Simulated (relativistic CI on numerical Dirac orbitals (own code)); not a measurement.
## Ds+: q coefficients and field-shift factors

Calculated at this level of theory: Dirac-Coulomb-Breit CI, KLI orbitals optimised for each configuration, valence Slater integrals scaled by 0.85, P86 correlation energy added to each configuration, derivatives by finite differences, QED left out (own radial code, finite nucleus).

CI space (outside the closed core [Rn] 5f14): 6d7.7s2, 6d8.7s, 6d9, 6d7.7s.7p, 6d8.7p, 6d7.7p2, 6d6.7s2.7p, 6d8.7d. Levels of other configurations are missing.

With x = (α/α₀)² − 1 an excitation energy changes as ω = ω₀ + qx; K = 2q/ω₀ is the relative enhancement. Terms are leading LS components, so labels can repeat. The field-shift factor is F = δν/δ⟨r²⟩ for the transition from the lowest level.

Lowest level 6d7.7s2 4F_9/2.

```csv
Level,ω₀ (cm⁻¹),q (cm⁻¹),F (GHz/fm²)
6d7.7s2 2P_3/2,3529.1,15400,-97.9
6d7.7s2 2D_5/2,7636.1,27350,-162
6d8.7s 4F_9/2,11673.5,120400,-762
6d7.7s2 4F_7/2,14890.3,15020,4.88
6d8.7s 4F_7/2,18836.9,117400,-722
6d7.7s2 4P_3/2,19224.4,31130,-102
6d7.7s2 2P_1/2,20055.1,23530,-49.3
6d8.7s 4P_5/2,20244.4,90180,-563
6d7.7s2 2G_9/2,20950.7,12460,18.5
6d7.7s2 4P_5/2,22666.9,19540,-8.68
6d8.7s 2D_3/2,24895.5,92630,-538
6d7.7s2 2G_7/2,26433.9,32960,-99.4
6d7.7s2 2H_11/2,27187.9,7069,55.1
```

Correlation outside the listed configurations is missing or only estimated: errors of thousands of cm⁻¹ between configurations and terms are usual at this charge. Rates and lifetimes follow the computed energies and can be off by large factors. The fine structure of a lone outer electron comes out too small, for d and f at times inverted, and misplaced configurations move strength between like terms.

Q: Which transition from the lowest level has the largest |K|?

A: 6d8.7s 4F_9/2 at 11673.5 cm⁻¹, K = 20.6.
